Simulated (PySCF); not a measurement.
**Radial density of Cf⁵⁵⁺ (californium, charge +55)**

r2SCAN, [Kr] 4d7, high-spin 4F determinant. All numbers are calculated (PySCF 2.14, scalar relativity by spin-free X2C-1e, in an even-tempered Gaussian basis (18 s from 7.7 bohr⁻², ratio 2.5; 14 p from 10 bohr⁻², ratio 2.5; 8 d from 10 bohr⁻², ratio 2.5; 4 f from 47 bohr⁻², ratio 2.7; 3 g from 70 bohr⁻², ratio 2.7)).

```
r (bohr)  4πr²ρ (e/bohr)  4πr²(ρα − ρβ)
  0.0123           131.3         0.0119
  0.0206           139.2         0.1347
  0.0347           194.7         1.0406
  0.0584           158.4         4.3120
  0.0982           179.0         4.7266
   0.165           97.72         0.7963
   0.278           78.54        14.1141
   0.467           10.25         2.1418
   0.786         0.03048         0.0083
```

Densities and radii are taken from the X2C orbitals without a picture-change correction, which distorts them close to the nucleus.

Spin-orbit coupling is strong in this species (close to jj coupling), so the high-spin LS determinant is a model state, not a physical level.
